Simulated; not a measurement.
The manganese ion Mn4+, configuration [Ne] 3s2 3p5.5 3d3 4p0.5 (fractional occupations, a model configuration).

Method: scalar-relativistic Kohn-Sham, B86b exchange with PBE correlation, spin-polarised, spherical densities, point nucleus; open shells are filled with parallel spins first; computed with a radial shooting solver on a logarithmic mesh with Libxc functionals.

Energy parts (eV):
total: -31384.629
kinetic: 31736.310
electron-nucleus: -73586.895
Hartree: 11837.964
exchange-correlation: -1372.008

Orbitals (lengths in bohr, moments of r in powers of bohr; <r^-3> diverges for s and p1/2; r(90%) holds 90 % of the orbital's charge):
orbital  occ.  eigenvalue (eV)  r(90%)   <r^-3>
1s up       1        -6497.806   0.109        -
1s down     1        -6497.544   0.109        -
2s up       1        -811.7840   0.433        -
2s down     1        -809.8186   0.433        -
2p up       3        -697.8677   0.405    418.1
2p down     3        -696.2156   0.404    419.3
3s up       1        -149.8589    1.23        -
3s down     1        -144.7915    1.23        -
3p up       3        -117.8100    1.31    56.55
3p down   2.5        -112.8484    1.32    55.61
3d up       3         -67.4969    1.52    5.656
3d down     0         -62.7290    1.56    5.539
4s up       0         -45.0914    3.02        -
4s down     0         -42.3916    3.04        -
4p up     0.5         -37.0051    3.37    9.197
4d up       0         -25.4168    4.22   0.8836
4f up       0         -17.2233    5.19  0.05932
5p up       0         -18.4077    6.29    3.381

The highest occupied level is 4p up at -37.005 eV. The configuration is held as typed, so some empty levels lie below it. The density falls to 0.001 e/bohr^3 at r = 3.17 bohr. Summed over all electrons, <r^2> = 13.25 bohr^2, which gives a Langevin (diamagnetic) susceptibility term of -10.5 x 10^-6 cm^3/mol. Spin moment in Bohr magnetons: 4.

Run time: the run behind this took 0.16 s on one thread (processor not recorded).
